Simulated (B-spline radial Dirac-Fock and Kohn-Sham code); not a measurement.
The K-LL Auger spectrum of Ta⁴⁸⁺

System: the Ta⁴⁸⁺ ion in the configuration 1s2 2s2 2p6 3s2 3p6 3d7.

Model: Dirac-Fock ΔSCF + Breit + QED. Program: a B-spline atomic structure program. The two-hole levels come from diagonalising the Coulomb interaction among the jj configurations; intensities are independent-particle Coulomb rates. Kinetic energies are from the vacuum level. Correlation energy is missing from these numbers. Open outer shells are spectators and are not coupled to the holes. The rates lack the Breit term, which in heavy atoms raises K-L1L1 and K-L1L2. Labels follow the leading weight; the literature often keeps the label of the LS limit.

```csv
kinetic energy (eV),J,leading jj holes (weight),leading LS term (weight),intensity (%)
41076.4,0,L1L1 (1.00),¹S0 (1.00),11.4
41612.4,1,L1L2 (1.00),³P1 (0.62),16.0
41655.0,0,L1L2 (1.00),³P0 (1.00),2.1
42086.5,0,L2L2 (1.00),³P0 (0.65),2.5
42857.4,1,L1L3 (1.00),¹P1 (0.62),12.1
42937.3,2,L1L3 (1.00),³P2 (1.00),3.0
43383.2,2,L2L3 (1.00),¹D2 (0.68),37.9
43409.1,1,L2L3 (1.00),³P1 (1.00),0.1
44628.2,0,L3L3 (1.00),¹S0 (0.65),1.9
44678.2,2,L3L3 (1.00),³P2 (0.68),13.0
```

The strongest line, by its leading LS label ¹D2, lies at 43383.2 eV. The mean weight of the leading component is 1.00 in jj and 0.79 in LS coupling, so jj labels describe these levels better.

Values without a named source are computed, but for edge energies of neutral atoms, which are taken from tables.
